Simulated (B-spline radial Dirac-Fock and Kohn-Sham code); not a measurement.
The L3-M23M23 Auger spectrum of Th²⁰⁺

System: thorium as Th²⁰⁺, configuration [Xe] 4f14 5d2.

The run's input, task.json:

```json
{"items": [{
  "Z": 90,
  "q": 20,
  "cfg": [[1, 0, 2], [2, 0, 2], [2, 1, 6], [3, 0, 2], [3, 1, 6], [3, 2, 10], [4, 0, 2], [4, 1, 6], [4, 2, 10], [4, 3, 14], [5, 0, 2], [5, 1, 6], [5, 2, 2]],
  "A": 232,
  "rrms": 5.7848,
  "do": ["binding", "quiet", "double"]
}]}
```

Command: `python xray_run.py task.json out`

Model: relaxed Dirac-Fock hole states (ΔSCF) with Breit and QED corrections and a finite nucleus. Program: a radial B-spline solver. The two-hole levels come from diagonalising the Coulomb interaction among the jj configurations; intensities are independent-particle Coulomb rates. Kinetic energies are from the vacuum level. Correlation energy is missing from these numbers. Open outer shells are spectators and are not coupled to the holes.

| kinetic energy (eV) | J | leading jj holes (weight) | leading LS term (weight) |
| --- | --- | --- | --- |
| 6066.5 | 0 | M2M2 (1.00) | ³P0 (0.65) |
| 6863.5 | 2 | M2M3 (1.00) | ¹D2 (0.68) |
| 6875.6 | 1 | M2M3 (1.00) | ³P1 (1.00) |
| 7636.5 | 0 | M3M3 (1.00) | ¹S0 (0.65) |
| 7660.5 | 2 | M3M3 (1.00) | ³P2 (0.68) |

The intensity is shared as follows: 7660.5 eV 40.5 %, 6863.5 eV 32.6 %, 6875.6 eV 14.3 %, 7636.5 eV 12.6 %, 6066.5 eV 0.0 %.

The strongest line, by its leading LS label ³P2, lies at 7660.5 eV. The mean weight of the leading component is 1.00 in jj and 0.73 in LS coupling, so jj labels describe these levels better.

Values without a named source are computed, but for edge energies of neutral atoms, which are taken from tables.
